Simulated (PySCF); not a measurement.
## Two-component Hartree-Fock for Cf⁶⁴⁺ (californium, charge +64)

Start: [Ar] 3d10 4s2 4p4; 4p1/2 filled at m_j = -1/2, +1/2; 4p3/2 filled at m_j = +1/2, +3/2. Calculated with PySCF 2.14 in an uncontracted even-tempered set (15 s from 12 bohr⁻², ratio 2.8; 14 p from 16 bohr⁻², ratio 2.8; 8 d from 28 bohr⁻², ratio 2.8; 4 f from 66 bohr⁻², ratio 3): generalised Hartree-Fock with the X2C-1e Hamiltonian and a Gaussian nucleus; one run each with spin-orbit coupling (SO) switched off, then screened by Boettger's factors.

| spinor shell | electrons | ε, spin-free (eV) | ε, screened SO (eV) | weight of nominal j (screened SO) | rms radius, screened SO (bohr) |
| --- | --- | --- | --- | --- | --- |
| 1s1/2 | 2 | -139872.6 | -139744.7 | 1.000 | 0.0138 |
| 2s1/2 | 2 | -30202.0 | -30157.8 | 1.000 | 0.0560 |
| 2p1/2 | 2 | -25330.9 | -29272.5 | 1.000 | 0.0466 |
| 2p3/2 | 4 | -25330.9 | -23992.4 | 1.000 | 0.0569 |
| 3s1/2 | 2 | -10628.8 | -10611.3 | 1.000 | 0.142 |
| 3p1/2 | 2 | -9263.5 | -10224.0 | 1.000 | 0.134 |
| 3p3/2 | 4 | -9263.5 | -8920.7 | 1.000 | 0.153 |
| 3d3/2 | 4 | -8199.0 | -8344.6 | 1.000 | 0.131 |
| 3d5/2 | 6 | -8199.0 | -8087.0 | 1.000 | 0.136 |
| 4s1/2 | 2 | -5078.7 | -5073.0 | 1.000 | 0.296 |
| 4p1/2 | 2 | -4603.1 | -4916.8 | 1.000 | 0.285 |
| 4p3/2 | 2 | -4603.1 | -4487.4 | 1.000 | 0.306 |

| quantity | spin-free | screened SO |
| --- | --- | --- |
| E (hartree) | -29358.28221 | -29499.63787 |
| M_J | 2 | 2 |
| ⟨J²⟩ | 6.000 | 6.001 |
| ⟨L²⟩ | 2.000 | 3.503 |
| ⟨S²⟩ | 2.000 | 1.563 |

Each row is a mean over spinors that exchange with the open shell spreads, by up to 25.119 eV (4s1/2).

Breit and QED terms are absent; they matter most for the inner s and p1/2 levels.

Densities and radii are taken from the X2C orbitals without a picture-change correction, which distorts them close to the nucleus.

Without spin-orbit coupling the j labels of p, d and f shells carry no meaning; the spin-free column gives the mean over the occupied spinors of each nl shell.

Timing: of two timed runs behind this, the shorter took 9.1 s of wall time and the longer 18 s, on one thread of Arm Neoverse V1. The hosts were shared with other jobs, which can slow a run. Work shared with other runs, such as the integrals, isn't counted.
